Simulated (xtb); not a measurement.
xtb input (GFN2-xTB):

```bash
xtb mol.xyz --gfn 2 --sp --chrg -1 --uhf 0
```
mol.xyz:
```
7

C     -0.39558635     1.04640118    -0.09293006
C     -1.18815432    -0.22778082     0.08963297
C      0.35181269    -0.04602439    -0.01412671
O      1.41250103    -0.69974199    -0.00038146
H     -0.51136367     2.11496173    -0.20352438
H     -1.74776241    -0.67517187    -0.74820044
H     -1.64931435    -0.47742971     1.05931933
```

Output:

```
           -------------------------------------------------
          |                Calculation Setup                |
           -------------------------------------------------

           -------------------------------------------------
          |                 G F N 2 - x T B                 |
           -------------------------------------------------

        Reference                      10.1021/acs.jctc.8b01176
      * Hamiltonian:
        H0-scaling (s, p, d)           1.850000    2.230000    2.230000
        zeta-weighting                 0.500000
      * Dispersion:
        s8                             2.700000
        a1                             0.520000
        a2                             5.000000
        s9                             5.000000
      * Repulsion:
        kExp                           1.500000    1.000000
        rExp                           1.000000
      * Coulomb:
        alpha                          2.000000
        third order                    shell-resolved
        anisotropic                    true
        a3                             3.000000
        a5                             4.000000
        cn-shift                       1.200000
        cn-exp                         4.000000
        max-rad                        5.000000

          ...................................................
          :                      SETUP                      :
          :.................................................:
          :  # basis functions                  19          :
          :  # atomic orbitals                  19          :
          :  # shells                           11          :
          :  # electrons                        22          :
          :  max. iterations                   250          :
          :  Hamiltonian                  GFN2-xTB          :
          :  restarted?                      false          :
          :  GBSA solvation                  false          :
          :  PC potential                    false          :
          :  electronic temp.          300.0000000     K    :
          :  accuracy                    1.0000000          :
          :  -> integral cutoff          0.2500000E+02      :
          :  -> integral neglect         0.1000000E-07      :
          :  -> SCF convergence          0.1000000E-05 Eh   :
          :  -> wf. convergence          0.1000000E-03 e    :
          :  Broyden damping             0.4000000          :
          :  net charge                         -1          :
          :  unpaired electrons                  0          :
          ...................................................

 iter      E             dE          RMSdq      gap      omega  full diag
   1    -12.2351672 -0.122352E+02  0.501E+00    5.58       0.0  T
   2    -12.2695225 -0.343553E-01  0.231E+00    4.99       1.0  T
   3    -12.2685398  0.982721E-03  0.131E+00    5.25       1.0  T
   4    -12.2706110 -0.207119E-02  0.627E-01    5.02       1.0  T
   5    -12.2720253 -0.141433E-02  0.964E-02    5.07       1.0  T
   6    -12.2720256 -0.222737E-06  0.515E-02    5.08       1.0  T
   7    -12.2720315 -0.591952E-05  0.140E-02    5.08       2.7  T
   8    -12.2720316 -0.131932E-06  0.684E-03    5.08       5.5  T
   9    -12.2720317 -0.123600E-06  0.277E-03    5.08      13.7  T
  10    -12.2720318 -0.425384E-07  0.242E-04    5.08     155.9  T
  11    -12.2720318 -0.602949E-10  0.407E-05    5.08     929.4  T

   *** convergence criteria satisfied after 11 iterations ***

         #    Occupation            Energy/Eh            Energy/eV
      -------------------------------------------------------------
         1        2.0000           -0.4308689             -11.7245
       ...           ...                  ...                  ...
         5        2.0000           -0.2844703              -7.7408
         6        2.0000           -0.2741631              -7.4604
         7        2.0000           -0.2504190              -6.8142
         8        2.0000           -0.2301159              -6.2618
         9        2.0000           -0.1897690              -5.1639
        10        2.0000           -0.1193581              -3.2479
        11        2.0000           -0.1061171              -2.8876 (HOMO)
        12                          0.0804071               2.1880 (LUMO)
        13                          0.2106391               5.7318
        14                          0.2807061               7.6384
        15                          0.3442397               9.3672
        16                          0.4339577              11.8086
       ...                                ...                  ...
        19                          1.1709474              31.8631
      -------------------------------------------------------------
                  HL-Gap            0.1865243 Eh            5.0756 eV
             Fermi-level           -0.0128550 Eh           -0.3498 eV

 SCC (total)                   0 d,  0 h,  0 min,  0.005 sec
 SCC setup                      ...        0 min,  0.000 sec (  2.553%)
 Dispersion                     ...        0 min,  0.000 sec (  1.029%)
 classical contributions        ...        0 min,  0.000 sec (  0.595%)
 integral evaluation            ...        0 min,  0.001 sec ( 11.949%)
 iterations                     ...        0 min,  0.003 sec ( 53.536%)
 molecular gradient             ...        0 min,  0.001 sec ( 24.841%)
 printout                       ...        0 min,  0.000 sec (  5.194%)

         :::::::::::::::::::::::::::::::::::::::::::::::::::::
         ::                     SUMMARY                     ::
         :::::::::::::::::::::::::::::::::::::::::::::::::::::
         :: total energy             -12.118916794690 Eh    ::
         :: gradient norm              0.022512770330 Eh/a0 ::
         :: HOMO-LUMO gap              5.075583784417 eV    ::
         ::.................................................::
         :: SCC energy               -12.272031254241 Eh    ::
         :: -> isotropic ES            0.166689719649 Eh    ::
         :: -> anisotropic ES          0.011365401430 Eh    ::
         :: -> anisotropic XC          0.003250702950 Eh    ::
         :: -> dispersion             -0.003595979726 Eh    ::
         :: repulsion energy           0.153114459551 Eh    ::
         :: add. restraining           0.000000000000 Eh    ::
         :: total charge              -1.000000000000 e     ::
         :::::::::::::::::::::::::::::::::::::::::::::::::::::

           -------------------------------------------------
          |                Property Printout                |
           -------------------------------------------------

    * Orbital Energies and Occupations

         #    Occupation            Energy/Eh            Energy/eV
      -------------------------------------------------------------
         1        2.0000           -0.4308689             -11.7245
         2        2.0000           -0.3961777             -10.7805
         3        2.0000           -0.3430364              -9.3345
         4        2.0000           -0.3116755              -8.4811
         5        2.0000           -0.2844703              -7.7408
         6        2.0000           -0.2741631              -7.4604
         7        2.0000           -0.2504190              -6.8142
         8        2.0000           -0.2301159              -6.2618
         9        2.0000           -0.1897690              -5.1639
        10        2.0000           -0.1193581              -3.2479
        11        2.0000           -0.1061171              -2.8876 (HOMO)
        12                          0.0804071               2.1880 (LUMO)
        13                          0.2106391               5.7318
Note: The following floating-point exceptions are signalling: IEEE_DENORMAL
normal termination of xtb
        14                          0.2807061               7.6384
        15                          0.3442397               9.3672
        16                          0.4339577              11.8086
        17                          0.4393907              11.9564
        18                          0.6385861              17.3768
        19                          1.1709474              31.8631
      -------------------------------------------------------------
                  HL-Gap            0.1865243 Eh            5.0756 eV
             Fermi-level           -0.0128550 Eh           -0.3498 eV

     #   Z          covCN         q      C6AA      α(0)
     1   6 C        2.882    -0.213    33.658     9.511
     2   6 C        3.794    -0.100    22.412     6.742
     3   6 C        2.808     0.172    24.286     8.074
     4   8 O        0.855    -0.621    26.629     6.919
     5   1 H        0.926    -0.069     4.583     3.348
     6   1 H        0.923    -0.085     5.072     3.522
     7   1 H        0.923    -0.085     5.072     3.522

 Mol. C6AA /au·bohr⁶  :        739.323911
 Mol. C8AA /au·bohr⁸  :      16664.996031
 Mol. α(0) /au        :         41.636502

Wiberg/Mayer (AO) data.
largest (>0.10) Wiberg bond orders for each atom

 ---------------------------------------------------------------------------
     #   Z sym  total        # sym  WBO       # sym  WBO       # sym  WBO
 ---------------------------------------------------------------------------
     1   6 C    3.829 --     3 C    1.613     5 H    0.962     2 C    0.951
                             4 O    0.267
     2   6 C    3.854 --     7 H    0.966     6 H    0.966     1 C    0.951
                             3 C    0.856
     3   6 C    3.947 --     1 C    1.613     4 O    1.458     2 C    0.856
     4   8 O    1.825 --     3 C    1.458     1 C    0.267
     5   1 H    0.995 --     1 C    0.962
     6   1 H    0.993 --     2 C    0.966
     7   1 H    0.993 --     2 C    0.966
 ---------------------------------------------------------------------------

Topologies differ in total number of bonds
Writing topology from bond orders to xtbtopo.mol

molecular dipole:
                 x           y           z       tot (Debye)
 q only:       -0.545       0.338      -0.007
   full:       -0.894       0.447      -0.000       2.540
molecular quadrupole (traceless):
                xx          xy          yy          xz          yz          zz
 q only:       -4.903       3.098       0.419       0.175       0.280       4.484
  q+dip:       -5.882       3.321       1.653       0.189       0.103       4.228
   full:       -5.827       3.834       0.911       0.168       0.233       4.916

           -------------------------------------------------
          | TOTAL ENERGY              -12.118916794690 Eh   |
          | GRADIENT NORM               0.022512770330 Eh/α |
          | HOMO-LUMO GAP               5.075583784417 eV   |
           -------------------------------------------------

------------------------------------------------------------------------
------------------------------------------------------------------------
 total:
 SCF:
```
